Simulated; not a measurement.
All-electron atom: K V in [He] 2s2 2p5 3s2 3p3 4f1 (not the ground configuration).

Calculated with a radial shooting solver on a logarithmic mesh with Libxc functionals: scalar-relativistic Kohn-Sham, PBE, spin-unpolarised, spherical densities, finite nucleus; Fermi nuclear charge, rms radius 3.4349 fm.

Energy parts (Ry):
part                       energy
total                 -1167.83022
kinetic                1175.29431
electron-nucleus      -2686.14421
Hartree                 402.55395
exchange-correlation    -59.53427

Orbitals (lengths in bohr, moments of r in powers of bohr; <r^-3> diverges for s and p1/2):
orbital  occ.  eigenvalue (Ry)   <r^-3>      <r>     <r^2>   <1/r>
1s          2        -268.3741        -  0.08099  0.008822   18.72
2s          2        -33.70252        -   0.3793    0.1700   3.888
2p          5        -28.57306    164.2   0.3395    0.1421   3.797
3s          2         -7.66136        -    1.102     1.387   1.277
3p          3         -6.28866    23.32    1.146     1.518   1.192
4f          1         -1.41018  0.07303    3.304     12.33  0.3488

The highest occupied level is 4f at -19.186 eV. The electron density at the nucleus is 5253 e/bohr^3 (large components only). Summed over all electrons, <r^2> = 20.73 bohr^2, which gives a Langevin (diamagnetic) susceptibility term of -16.4 x 10^-6 cm^3/mol.

Cost: the calculation behind this took 0.07 s on one thread (processor not recorded).
